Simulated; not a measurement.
Coupled-cluster diagnostics for InCl2(nPr) (C3H7Cl2In).

Geometry of the singlet (r2SCAN-D4/def2-SVP):

```csv
atom,x (Å),y (Å),z (Å)
In1,-0.0529,1.9398,-1.4955
Cl2,1.8581,2.7675,-2.6004
Cl3,-2.0208,2.5413,-2.6462
C4,-0.0065,0.7196,0.2891
C5,0.0138,-0.7785,-0.0216
C6,0.0429,-1.6211,1.2532
H7,-0.8959,1.0001,0.8775
H8,0.8883,1.0304,0.8533
H9,0.8932,-1.0271,-0.6425
H10,-0.8716,-1.0557,-0.6213
H11,-0.8436,-1.4251,1.8779
H12,0.0591,-2.6971,1.0185
H13,0.9359,-1.3941,1.8580
```

In the def2 sets In takes a core potential; there is no spin–orbit coupling. Correlated methods freeze 17 core orbitals; core or outer-core shells of In are correlated, in sets that lack core-valence functions.

(1) Estimate the CCSD(T) correlation energy, the shares of MP2 and (T), T1 and the reference's ⟨S²⟩ for: charge 0, singlet, own geometry in def2-SVP; charge 1, doublet, vertical in def2-SVP; and the rough time on 2 threads of AMD EPYC 7R13 on a shared host and a share (18 GiB) of an NVIDIA H100 80GB HBM3.

Answers

(1) 
```csv
state,basis,correlation (eV),MP2 share (%),(T) share (%),T1,⟨S²⟩ (pure),wall time
"charge 0, singlet, own geometry",def2-SVP,-23.682,89.3,2.7,0.010,0.00 (0.00),8.5 s
"charge 1, doublet, vertical",def2-SVP,-23.328,88.2,3.1,0.023,0.78 (0.75),12 s
```
Customary marks for T1 are 0.02 (closed shells), 0.045 (open shells) and about 0.05 (3d metals). T1 exceeds 0.02 in 1 of 2 rows and 0.045 in 0; the higher it lies, the less the single-reference result can be trusted.
